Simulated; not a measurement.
Polarisabilities and homonuclear dispersion coefficients (atomic units). Calculated with a radial shooting solver on a logarithmic mesh with Libxc functionals: scalar-relativistic Kohn-Sham, LB94 model potential, spin-polarised, spherical densities, finite nucleus; open shells are filled with parallel spins first (spin-orbit coupling, left out, can overturn this in heavy ions); Fermi nuclear charge, rms radius of each element as measured or else 0.836 A^(1/3) + 0.57 fm. Response by self-consistent Sternheimer equations with the Hartree and adiabatic LDA kernel, the relativistic mass of each level held fixed and spin-orbit coupling left out. For heavy and open-shell atoms this level of theory can miss by tens of per cent. "Uncoupled" leaves out the induced potential. Quadrupole and octupole values are given only where no p, d or f shell is open.

| species | configuration | alpha1 (bohr^3) | alpha1, uncoupled | alpha2 (bohr^5) | alpha3 (bohr^7) | C6 | C8 | recommended alpha1 |
|---|---|---|---|---|---|---|---|---|
| Hf | [Xe] 4f14 5d2 6s2 | 74.10 | 145.1 | - | - | 882.5 | - | 103 +/- 6 |
| Bh | [Rn] 5f14 6d5 7s2 | 44.03 | 91.23 | - | - | 540.3 | - | 38 +/- 4 |
| P+ | [Ne] 3s2 3p2 | 14.34 | 22.96 | - | - | 73.51 | - | - |
| Fm | [Rn] 5f12 7s2 | 79.57 | 139.5 | - | - | 982.0 | - | 113 +/- 20 |
| Hg+ | [Xe] 4f14 5d10 6s1 | 16.21 | 29.43 | 78.91 | 672.2 | 120.5 | 2781 | - |
| Pa | [Rn] 5f2 6d1 7s2 | 121.9 | 231.0 | - | - | 1949 | - | 154 +/- 20 |
| In+ | [Kr] 4d10 5s2 | 19.48 | 37.52 | 90.52 | 815.5 | 126.9 | 3393 | - |

Recommended values: Schwerdtfeger and Nagle, table of static dipole polarisabilities (2023 update), measured or computed.

Cost: 7 timed runs behind this took 0.52 to 2.9 s of wall time each (median 2.1 s), on one thread (processor not recorded).
